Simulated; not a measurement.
Reactions of F2GeH2Se (`[F][GeH]([F])[SeH]`).

Isolated molecules relaxed with PBE0-D4/def2-TZVP; ΔE leaves out vibrations. CBS: MP2 limit from def2 TZ/QZ plus the TZ coupled-cluster correction, frozen cores. This one scheme is used for every species, atoms too. For atomizations the MP2-based limit and the directly extrapolated one differ by several kJ/mol either way, and by 10 to 25 for some Ge, Se and Sn compounds, so smaller differences from it don't rank the levels. DFT in def2-TZVPP. B3LYP here is the variant with VWN-RPA as its local correlation; programs differ in this. Open shells (•) are unrestricted, without spin–orbit coupling. Spin–orbit coupling would lower the free atoms: a little for F; clearly for Ge, Se. For Ge, Se outer-core shells are correlated without core-valence functions, so the limit isn't a true one: a few kJ/mol of doubt a bond, and 10 to 20 or more in all where bonds break to atoms. Scalar relativity is left out up to krypton. Each species was taken in one conformer, which may not be the lowest.

| reaction | B3LYP-D4 (kcal/mol) | CCSD/CBS(def2) (kcal/mol) | CCSD(T)/CBS(def2) (kcal/mol) |
| --- | --- | --- | --- |
| `[F][GeH]([F])[SeH]` → `[F][Ge][F]` + H₂Se | 17.1 | 21.0 | 21.3 |
| `[F][GeH]([F])[SeH]` → `[F][GeH][F]`• + `[SeH]`• | 71.3 | 77.5 | 79.6 |
| `[F][GeH]([F])[SeH]` + H–F → `[F][GeH]([F])[F]` + H₂Se | -2.1 | -1.7 | -1.1 |
| `[F][GeH]([F])[SeH]` + CH₄ → `[CH3][GeH]([F])[SeH]` + H–F | 18.4 | 15.3 | 14.9 |
| `[F][GeH]([F])[SeH]` + `NBF` → `NB(F)[SeH]` + `[F][GeH2][F]` | 4.1 | 3.0 | 3.0 |
| `[F][GeH]([F])[SeH]` → 2 F• + Ge• + 2 H• + Se• | 437.1 | 438.5 | 447.6 |
| `[F][GeH]([F])[SeH]` + CH₃NH₂ → `C[NH][GeH]([F])[F]` + H₂Se | 7.8 | 6.3 | 6.5 |
| `[F][GeH]([F])[SeH]` + H₂ → `[F][GeH2][F]` + H₂Se | 9.9 | 8.6 | 9.8 |
| `[F][GeH]([F])[SeH]` + CH₃OH → `C[O][GeH]([F])[F]` + H₂Se | 2.5 | 1.7 | 1.8 |
| `[F][GeH]([F])[SeH]` + `[SiH3]BCl` → `[SiH3]B(Cl)[SeH]` + `[F][GeH2][F]` | -5.6 | -6.0 | -6.8 |

Largest T1 diagnostic: 0.015, for `[F][Ge][F]`.

Wall times of runs on species here (2 to 10 atoms): PBE0-D4/def2-TZVPP single point (19 runs), 0.05 to 4.4 s each on 2 to 4 threads; B3LYP-D4/def2-TZVPP single point (19 runs), 0.1 to 6.5 s each on 2 to 4 threads; CCSD(T)/def2-TZVPP single point (19 runs), 0.1 s to 5.6 min each on 2 to 4 threads, plus one NVIDIA H100 GPU for 2 of the runs; PBE0-D4/def2-TZVP relaxation (19 runs), 0.15 to 66 s each on 2 to 4 threads; PBE0-D4/def2-TZVP vibrational analysis (18 runs), 0.15 s to 3.4 min each on 2 to 4 threads. They ran on various AMD EPYC, Arm Neoverse and Intel Xeon processors (where recorded). Some hosts and some GPUs were shared, and the program was a development build.
